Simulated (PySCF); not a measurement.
## Löwdin shares of the frontier orbitals

C₁₀H₉F₃.
Atom-mapped SMILES: `[CH:1]#[C:2][C@@:3]12[CH2:4][CH2:5][C@@H:6]([CH:7]=[C:8]1[C:9]([F:10])([F:11])[F:12])[CH2:13]2` (hydrogens: H14 on C1; H15, H16 on C4; H17, H18 on C5; H19 on C6; H20 on C7; H21, H22 on C13)

Theory: TDDFT CAM-B3LYP/def2-SVPD, vertical, gas phase, core orbitals frozen in the response in PySCF. Isolated species at its PBE0-D3(BJ)/def2-SVP geometry, gas phase.

Frontier orbitals with the atoms that hold most of them (Löwdin shares over 4%, at most four atoms; ? is withheld):

| orbital | ε (eV) | atoms |
| --- | --- | --- |
| HOMO-3 | -10.86 | C5 16%, C4 13%, C6 10%, H17 9% |
| HOMO-2 | -9.42 | C2 20%, C1 20%, C8 18%, C7 14% |
| HOMO-1 | -9.25 | C1 39%, C2 36%, C3 6%, C8 5% |
| HOMO | -8.94 | ? |
| LUMO | ? | ? |
| LUMO+1 | 1.15 | C13 8%, C5 8%, H21 8%, C7 8% |
| LUMO+2 | 1.75 | C1 24%, H19 11%, C6 7%, H14 7% |

Give the leading atoms of the HOMO.

C1 (bonded to C and H) 19%; C2 (bonded to 2 C) 16%; C7 (bonded to 2 C and H) 16%; C8 (bonded to 3 C) 15%.

Give the leading atoms of the LUMO.

C7 (bonded to 2 C and H) 32%; C8 (bonded to 3 C) 27%; H20 (bonded to C) 7%; C6 (bonded to 3 C and H) 5%. By element: carbon 64% or more, hydrogen 7% or more.

What is the LUMO energy, and the HOMO–LUMO gap?

ε(LUMO) = 0.46 eV; the gap is 9.40 eV (0.3455 hartree).

The HOMO–LUMO gap is 9.40 eV. Where does the response calculation put the lowest singlet, and from which orbitals?

S1 is at 6.41 eV (f = 0.032), 3.00 eV below the gap, made of HOMO→LUMO (34%), HOMO→LUMO+5 (20%), HOMO-2→LUMO+5 (14%). Without the coupling terms of the response equations the lowest excitation would equal the gap.

Next come S2 at 6.49 eV (f 0.074), HOMO→LUMO (44%), HOMO-1→LUMO+4 (9%); S3 at 6.69 eV (f 0.0049), HOMO-1→LUMO+5 (21%), HOMO-1→LUMO+6 (14%), HOMO-1→LUMO (14%); S4 at 6.73 eV (f 0.030), HOMO→LUMO+5 (18%), HOMO-2→LUMO+5 (13%), HOMO-2→LUMO (10%); S5 at 6.89 eV (f 0.0039), HOMO-1→LUMO (57%), HOMO-1→LUMO+5 (8%).

The run took 63 s wall, 2.4 min CPU on an AMD EPYC 9R45 with 2 threads, no GPU, shared host with 96 logical CPUs at a one-minute load of 44, and the process peaked at 2.2 GiB of memory.
